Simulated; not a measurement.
The numbers below are computed, except where a source is named.
All-electron atom: Fm2+ in [Rn] 5f12.

Level of theory: scalar-relativistic Kohn-Sham, PBE, spin-polarised, spherical densities, finite nucleus; open shells are filled with parallel spins first (spin-orbit coupling, left out, can overturn this in heavy ions); Fermi nuclear charge, rms radius 5.89 fm (estimated from 0.836 A^(1/3) + 0.57 fm) (a radial shooting solver on a logarithmic mesh with Libxc functionals).

Energy parts (eV):
part                       energy
total                  -944018.68
kinetic                1153379.78
electron-nucleus      -2428339.31
Hartree                 345909.90
exchange-correlation    -14969.05

Orbitals (lengths in bohr, moments of r in powers of bohr; <r^-3> diverges for s and p1/2):
orbital	occ.	eigenvalue (eV)	<r>	<r^-3>	<r^4>
1s down	1	-142574.0	0.01200	-	1.239e-07
1s up	1	-142574.0	0.01200	-	1.239e-07
2s up	1	-27562.62	0.05032	-	0.00001623
2s down	1	-27562.61	0.05032	-	0.00001623
2p up	3	-22160.62	0.04811	68330	0.00001624
2p down	3	-22160.61	0.04811	68330	0.00001624
3s up	1	-7149.885	0.1301	-	0.0005708
3s down	1	-7149.603	0.1301	-	0.0005708
3p up	3	-5678.324	0.1364	17130	0.0007308
3p down	3	-5678.023	0.1364	17130	0.0007308
3d up	5	-4561.251	0.1247	1750	0.0005719
3d down	5	-4561.012	0.1246	1750	0.0005718
4s up	1	-1916.298	0.2794	-	0.01106
4s down	1	-1916.120	0.2794	-	0.01106
4p up	3	-1437.222	0.3047	4707	0.01610
4p down	3	-1437.076	0.3047	4707	0.01609
4d up	5	-1011.609	0.3149	445.5	0.01977
4d down	5	-1011.445	0.3149	445.4	0.01976
4f up	7	-581.2118	0.3047	102.8	0.02008
4f down	7	-580.9454	0.3046	102.8	0.02006
5s up	1	-450.7834	0.5671	-	0.1801
5s down	1	-449.9524	0.5667	-	0.1797
5p up	3	-297.3184	0.6435	1213	0.3069
5p down	3	-296.2607	0.6431	1216	0.3062
5d up	5	-151.7917	0.7436	96.32	0.5928
5d down	5	-150.5735	0.7432	96.56	0.5924
6s up	1	-75.0855	1.251	-	4.427
6s down	1	-74.0441	1.255	-	4.490
6p up	3	-39.9841	1.592	178.5	12.38
6p down	3	-39.2656	1.601	175.3	12.72
5f up	7	-20.2412	1.103	11.43	5.063
5f down	5	-19.0942	1.115	11.32	5.484

The highest occupied level is 5f down at -19.094 eV. For comparison, the ionisation energy in NIST's Atomic Spectra Database is 23.2 eV (semi-empirical). In exact Kohn-Sham theory the highest level is minus the ionisation energy, but local and semilocal functionals leave it too shallow, through self-interaction and a potential that decays too fast; potentials with the right tail come closer. The spin density at the nucleus is -6.64 e/bohr^3 (1s 0.01, 2s -1.44, 3s -10.44, 4s 9.86, 5s -33.34, 6s 28.71). The electron density at the nucleus is 1.368e+07 e/bohr^3 (large components only). The density falls to 0.001 e/bohr^3 at r = 3.50 bohr. Summed over all electrons, <r^2> = 52.59 bohr^2, which gives a Langevin (diamagnetic) susceptibility term of -41.7 x 10^-6 cm^3/mol. Spin moment in Bohr magnetons: 2.

Timing: the run behind this needed 0.38 s of wall time on one thread (processor not recorded).
